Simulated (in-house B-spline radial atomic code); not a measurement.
Es7+: [Xe] 4f14 5d10 5f7 6s1 6p6 (with a hole in an inner shell)

Level of theory: Dirac-Hartree-Fock, average of configuration, Fermi nucleus of rms radius 5.85048 fm; calculated with a radial B-spline atomic code at the basis-set limit.

Z_r = [3n² - l(l+1)]/(2<r>); Z_e = n√(-2ε); the last column is Slater's effective charge. Values are occupation-weighted means over j. An effective charge above Z reflects the relativistic contraction of the inner shells.

```tsv
shell	electrons	ε (eV)	<r> (bohr)	Z_r	Z_e	Slater
1s	2	-139580	0.0122	122.94	101.29	98.70
2s	2	-27115	0.0503	119.29	89.28	94.85
2p	6	-22492	0.04777	104.66	81.32	94.85
3s	2	-7175.9	0.1314	102.76	68.90	87.75
3p	6	-5878	0.1363	91.74	62.36	87.75
3d	10	-4636.9	0.1263	83.12	55.38	77.85
4s	2	-2033.1	0.2837	84.60	48.90	71.25
4p	6	-1598	0.3057	75.25	43.35	71.25
4d	10	-1131.4	0.3188	65.88	36.48	59.85
4f	14	-689.77	0.3099	58.09	28.48	48.45
5s	2	-564.81	0.5815	64.49	32.22	41.35
5p	6	-420.94	0.6483	56.30	27.81	41.35
5d	10	-257	0.75	46.00	21.73	27.85
6s	1	-166.94	1.213	44.52	21.02	15.65
6p	6	-121.24	1.419	37.36	17.91	15.65
5f	7	-114.14	0.9668	32.58	14.48	18.90
```

The least bound orbital is 5f7/2 at -113.2 eV, while the most diffuse is 6p3/2 (<r> = 1.476 bohr against 0.9743 bohr): energy order and size order differ. The part-filled 6s shell lies below the filled 6p shell in orbital energy.

Spin-orbit splittings of the orbital energies (j = l + 1/2 above j = l - 1/2 when positive): 2p 5554 eV, 3p 1316 eV, 3d 253 eV, 4p 359.9 eV, 4d 64.62 eV, 4f 17.59 eV, 5p 92.42 eV, 5d 14.31 eV, 6p 19.96 eV, 5f 2.251 eV.

For the 1s electron the small component carries 15.1 % of the norm, the zero-frequency Breit interaction raises the level by 663.1 eV, self-energy by 475.5 eV, and vacuum polarisation lowers it by 132.9 eV.

Cost: the calculation behind this took 1 s (wall time) on one thread (processor not recorded).
